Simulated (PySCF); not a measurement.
C4H8Si: core ionisation energies

Species: C₄H₈Si.
Atom-mapped SMILES: `[CH:1]#[C:2][SiH2:3][CH2:4][CH3:5]`

Cartesian coordinates in Å at the GFN2-xTB level; atoms count from 1:
```
atom  x, y, z in Å
C1     2.5131    1.4039   -0.3363
C2     1.8080    0.4305   -0.3720
Si3    0.7009   -1.0530   -0.4167
C4    -0.8437   -0.6644    0.6293
C5    -1.6067    0.5579    0.1312
H6     3.1346    2.2530   -0.3046
H7     1.4241   -2.1959    0.1554
H8     0.3258   -1.3049   -1.8143
H9    -0.5529   -0.5018    1.6690
H10   -1.5126   -1.5278    0.6296
H11   -2.4818    0.7519    0.7503
H12   -1.9427    0.4106   -0.8934
H13   -0.9704    1.4405    0.1549
```

Computed with delta-SCF UKS SCAN, pcX-2 on the ionised atom, pcseg-1 elsewhere, spin-free X2C in PySCF 2.14.0. Binding energies are ΔSCF values: E(core-ionised, relaxed orbitals) − E(ground state) at a fixed geometry, referred to the vacuum level.

Q: Give the core binding energies atom by atom.

A: 
```tsv
atom(s)	environment	level	binding energy (eV)	2p1/2 (eV)	above the level's lowest (eV)	count
C1	terminal alkyne carbon	C 1s	290.29	–	+0.16	1
C2	alkyne carbon	C 1s	290.13	–	0.00	1
Si3	SiH2 silicon	Si 2p3/2	106.81	107.44	0.00	1
Si3	SiH2 silicon	Si 1s	1846.61	–	0.00	1
C4	sp3 carbon bound to silicon	C 1s	290.13	–	0.00	1
C5	methyl carbon	C 1s	290.53	–	+0.40	1
```

The listed C 1s values span 0.40 eV, from C2 (bonded to C (triple bond) and Si) to C5 (bonded to C and 3 H). Summing the Pauling electronegativity differences to the bonded atoms, each weighted by its formal bond order, gives -0.65 for the lowest site and -1.05 for the highest; the largest sum, -0.35, belongs to C1, 0.24 eV below the top. The smallest sum, -1.35, belongs to C4, 0.00 eV above the lowest. The values 290.13 and 290.13 eV lie too close for their order to be trusted.

Q: Express the binding energy of C 1s of C4 in atomic units and per mole.

A: 290.13 eV = 10.6621 Eh = 27993 kJ/mol.

Q: Which photon energy gives electrons from C 1s of C4 a kinetic energy of 20 eV, and what is their de Broglie wavelength?

A: hν = 290.13 + 20 = 310.13 eV, recoil neglected; λ = 12.264 Å/√(E/eV) = 2.74 Å.

Spin contamination (⟨S²⟩ against 0.75 for a pure doublet) is marked for C 1s of C2 (0.86), which makes this value less certain. Spin–orbit coupling isn't in the SCF: each 2p doublet comes from a relaxed spin-free hole plus a matrix of the shell (mean-field spin–orbit coupling and the ground-state 2p splitting), with 2p3/2 averaged over its two sublevels. 2p1/2 minus 2p3/2 (ligand field included): Si 0.62 eV. Isolated species at its GFN2-xTB geometry (one conformer only).

Time: 42 s wall; peak memory 0.59 GiB. Hardware: Arm Neoverse V2, one thread, no GPU (shared host).
